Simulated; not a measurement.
Reactions of `CB[CH2][GaH2]`.

Program: an electronic-structure code. Geometries: PBE0-D4/def2-TZVP. ΔE: electronic, gas phase. CCSD(T)/CBS is the MP2 limit (def2-TZVPP, def2-QZVPP) plus CCSD(T) − MP2 in def2-TZVPP, frozen cores. This one scheme is used for every species, atoms too. Functionals use def2-TZVPP. No spin–orbit coupling; open shells (•) take unrestricted orbitals. Spin–orbit coupling would lower the free atoms: a little for B, C; clearly for Ga. For Ga outer-core shells are correlated without core-valence functions, so the limit isn't a true one: a few kJ/mol of doubt a bond, and 10 to 20 or more in all where bonds break to atoms. Scalar relativity is left out up to krypton. One conformer a species, not always the lowest. Close contacts that the SMILES don't draw, and that count in the energies: S···B 2.15 Å in `CBCS`.

| reaction | PBE-D4 (kJ/mol) | r2SCAN-D4 (kJ/mol) | CCSD(T)/CBS(def2) (kJ/mol) |
| --- | --- | --- | --- |
| `CB[CH2][GaH2]` + `PS` → `[PH2][GaH2]` + `CBCS` | -1 | 4 | 13 |
| `CB[CH2][GaH2]` → B• + 2 C• + Ga• + 8 H• | 4162 | 4153 | 4125 |
| `CB[CH2][GaH2]` + CH₃OH → `CO[CH2][GaH2]` + `BC` | 141 | 141 | 142 |
| `CB[CH2][GaH2]` + `C=COCC` → `CBOCC` + `C=C[CH2][GaH2]` | -126 | -131 | -135 |
| `CB[CH2][GaH2]` + `C[SiH3]` → `[GaH3]` + `CBC[SiH2]C` | 8 | 6 | 12 |
| `CB[CH2][GaH2]` + H–F → `[F][GaH2]` + `CBC` | -78 | -88 | -72 |
| `CB[CH2][GaH2]` + `O=C(O)O` → `CBOC(=O)O` + `[CH3][GaH2]` | -71 | -78 | -79 |
| `CB[CH2][GaH2]` → `C[BH][GaH][CH3]` | 51 | 55 | 53 |
| `CB[CH2][GaH2]` → `B[CH2][GaH2]` + `[CH2]` (triplet) | 492 | 465 | 484 |
| `CB[CH2][GaH2]` → `B[CH2][GaH][CH3]` | 13 | 13 | 7 |

Largest T1 diagnostic: 0.014, for `[F][GaH2]`.

Wall times of runs on species here (2 to 16 atoms): PBE-D4/def2-TZVPP single point (23 runs), 0.2 to 5.5 s each; r2SCAN-D4/def2-TZVPP single point (23 runs), 0.5 to 9.5 s each; MP2/def2-QZVPP single point (15 runs), 8 to 46 s each; PBE0-D4/def2-TZVP vibrational analysis (18 runs), 1.2 s to 5 min each. They ran on 2 to 4 threads of various AMD EPYC and Arm Neoverse processors (where recorded). Some hosts were shared with other jobs. The program was a development build.
